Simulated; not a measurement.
Values are calculated unless marked as measured or tabulated.
Species: Ge11+. Configuration: [Ar] 3d3.

Code: a radial shooting solver on a logarithmic mesh with Libxc functionals. Model: non-relativistic Kohn-Sham, HCTH/407, spin-polarised, spherical densities, point nucleus; open shells are filled with parallel spins first.

Energy parts (eV):
total: -55148.720
kinetic: 55116.628
electron-nucleus: -125346.310
Hartree: 16980.150
exchange-correlation: -1899.188

Orbitals (lengths in bohr, moments of r in powers of bohr; <r^-3> diverges for s and p1/2; r(90%) holds 90 % of the orbital's charge):
\begin{tabular}{lrrrrr}
orbital & occ. & eigenvalue (eV) & <r^-3> & <r> & r(90%) \\ \hline
1s up & 1 & -11112.89 & - & 0.04789 & 0.0853 \\
1s down & 1 & -11112.85 & - & 0.04789 & 0.0853 \\
2s up & 1 & -1660.464 & - & 0.2135 & 0.329 \\
2s down & 1 & -1655.664 & - & 0.2130 & 0.328 \\
2p up & 3 & -1514.607 & 939.4 & 0.1849 & 0.301 \\
2p down & 3 & -1511.164 & 943.8 & 0.1844 & 0.300 \\
3s up & 1 & -443.7490 & - & 0.5822 & 0.853 \\
3s down & 1 & -437.0723 & - & 0.5854 & 0.858 \\
3p up & 3 & -394.5232 & 162.0 & 0.5780 & 0.865 \\
3p down & 3 & -387.6108 & 158.1 & 0.5824 & 0.872 \\
3d up & 3 & -311.2472 & 22.46 & 0.5477 & 0.859 \\
3d down & 0 & -303.2726 & 22.02 & 0.5549 & 0.873 \\
\end{tabular}

The highest occupied level is 3d up at -311.25 eV. The spin density at the nucleus is -1.598 e/bohr^3 (1s -0.160, 2s -5.095, 3s 3.657), a Fermi contact field of -83.8 T. Summed over all electrons, <r^2> = 4.538 bohr^2, which gives a Langevin (diamagnetic) susceptibility term of -3.59 x 10^-6 cm^3/mol. For comparison, the ionisation energy in NIST's Atomic Spectra Database is 326 eV (theoretical). In exact Kohn-Sham theory the highest level is minus the ionisation energy, but local and semilocal functionals leave it too shallow, through self-interaction and a potential that decays too fast; potentials with the right tail come closer. Virial ratio -V/T = 2.00058. The density falls to 0.001 e/bohr^3 at r = 1.64 bohr.

Run time: the calculation behind this needed 0.12 s of wall time on one thread (processor not recorded).
